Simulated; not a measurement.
```yaml
crystal:
  periodic: [false, false, false]
  atoms:
    - {symbol: Co, position_ang: [-0.085820, -0.047798, 1.868949]}
    - {symbol: C, position_ang: [-0.945876, 1.448297, 2.330261]}
    - {symbol: O, position_ang: [-1.484329, 2.421134, 2.620915]}
    - {symbol: C, position_ang: [1.015638, -0.491442, 3.217443]}
    - {symbol: O, position_ang: [1.719492, -0.826706, 4.060497]}
    - {symbol: C, position_ang: [-1.360015, -1.229388, 2.109347]}
    - {symbol: O, position_ang: [-2.199835, -1.994355, 2.295843]}
    - {symbol: Co, position_ang: [1.396641, 1.169505, 0.365828]}
    - {symbol: C, position_ang: [0.559808, 2.729923, 0.060613]}
    - {symbol: O, position_ang: [0.047208, 3.728795, -0.183420]}
    - {symbol: C, position_ang: [2.473122, 1.063212, -1.017108]}
    - {symbol: O, position_ang: [3.186420, 0.968353, -1.914702]}
    - {symbol: C, position_ang: [2.585196, 1.488304, 1.660056]}
    - {symbol: O, position_ang: [3.339013, 1.699900, 2.501241]}
    - {symbol: C, position_ang: [0.997692, -0.754912, 0.401688]}
    - {symbol: C, position_ang: [1.812017, -1.978692, 0.214571]}
    - {symbol: C, position_ang: [-0.055470, -0.071120, -0.098355]}
    - {symbol: C, position_ang: [-1.092691, -0.142448, -1.189121]}
    - {symbol: C, position_ang: [-0.435367, 0.285042, -2.514352]}
    - {symbol: C, position_ang: [-2.282624, 0.773969, -0.885101]}
    - {symbol: C, position_ang: [-1.571133, -1.600442, -1.317158]}
    - {symbol: H, position_ang: [1.180682, -2.876385, 0.328635]}
    - {symbol: H, position_ang: [2.250018, -2.003587, -0.798153]}
    - {symbol: H, position_ang: [2.633319, -2.045716, 0.943620]}
    - {symbol: H, position_ang: [-1.152527, 0.165772, -3.342556]}
    - {symbol: H, position_ang: [-0.122070, 1.339525, -2.479183]}
    - {symbol: H, position_ang: [0.451018, -0.329724, -2.738491]}
    - {symbol: H, position_ang: [-2.797854, 0.457146, 0.035201]}
    - {symbol: H, position_ang: [-3.009739, 0.745675, -1.712417]}
    - {symbol: H, position_ang: [-1.958711, 1.817659, -0.752094]}
    - {symbol: H, position_ang: [-0.733715, -2.272703, -1.562388]}
    - {symbol: H, position_ang: [-2.319178, -1.681213, -2.122427]}
    - {symbol: H, position_ang: [-2.040331, -1.955573, -0.387698]}
basis:
  gaussian: {orbitals: def2-SVP}
hamiltonian: {xc: {name: HF}}
correlation: {method: mp2, frozen_orbitals: {Co: 9}}
scf: {lower_state_search: full}
output: {forces: true}
```

```sh
$ dft run in.yaml --threads 2 --pin off --events-out ev --progress --plain --max-ram 32768MiB --backend cuda --devices 0, --max-vram 18GiB
```

Output, abridged:

```
Functional definition: HF
Error: "frozen_orbitals" has no count for C
```

In this input frozen orbitals are typed for one element alone, and the program wants a count for each (the count typed has to fit that element's core, too). The input was rejected before any iteration.

The calculation behind this (33 atoms in its input) lasted 7.5 s of wall time on one NVIDIA H100 GPU, with 2 threads of AMD EPYC 7R13. The host and GPU were shared, so the time is rough. The program was a development build.
